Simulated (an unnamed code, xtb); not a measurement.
One start, two levels: C2H8F2Si2 (intended: SMILES C[Si](C)(F)[SiH2]F), bond C1-H7 stretched by 0.9 A.

```xyz
14

C     -1.2501    -0.5783     1.1827
Si    -0.1525    -0.4059    -0.3169
C      1.5490    -1.0646     0.0761
F     -0.8116    -1.2770    -1.6012
Si     0.0000     1.7491    -0.8783
F      0.9950     1.9068    -2.2302
H     -3.0799     0.1351     0.7583
H     -1.3258    -1.6486     1.4640
H     -0.8155    -0.0038     2.0265
H      2.2006    -0.9597    -0.8155
H      1.9817    -0.4896     0.9204
H      1.4750    -2.1352     0.3568
H     -1.3400     2.2684    -1.1886
H      0.5740     2.5033     0.2457
```
Charge 0, spin multiplicity 1.

With GFN2-xTB in xtb the first stationary point (minimum) lies 361.1 kJ/mol below the start; the intended bonds are there; point group C1.

Question: What does PBE0/def2-TZVP, restricted as run in the unnamed code give from the same start?

Answer: The same connectivity: the first stationary point (minimum) lies 386.9 kJ/mol below the start; the intended bonds are there; point group C1.
Bond lengths (Å): C1–Si2 1.864, C1–H7 1.092, C1–H8 1.094, C1–H9 1.093, Si2–C3 1.862, Si2–F4 1.614, Si2–Si5 2.359, C3–H10 1.092, C3–H11 1.094, C3–H12 1.094, Si5–F6 1.610, Si5–H13 1.488, Si5–H14 1.490; angles (°): Si2–C1–H7 111.5, Si2–C1–H8 110.3, Si2–C1–H9 110.9, H7–C1–H8 108.0, H7–C1–H9 108.1, H8–C1–H9 108.0, C1–Si2–C3 112.1, C1–Si2–F4 107.6, C1–Si2–Si5 110.3, C3–Si2–F4 107.7, C3–Si2–Si5 111.5, F4–Si2–Si5 107.5, Si2–C3–H10 111.1, Si2–C3–H11 110.7 (the first ones only).  Bonds are judged by distance (1.2 times the sum of covalent radii, 1.32 for bridging hydrogen, 1.5 where pieces are held stiffly; atoms across a flat four-ring of two O, N, S or halogen bridges, and doubly bridged s-block atoms, are not joined).
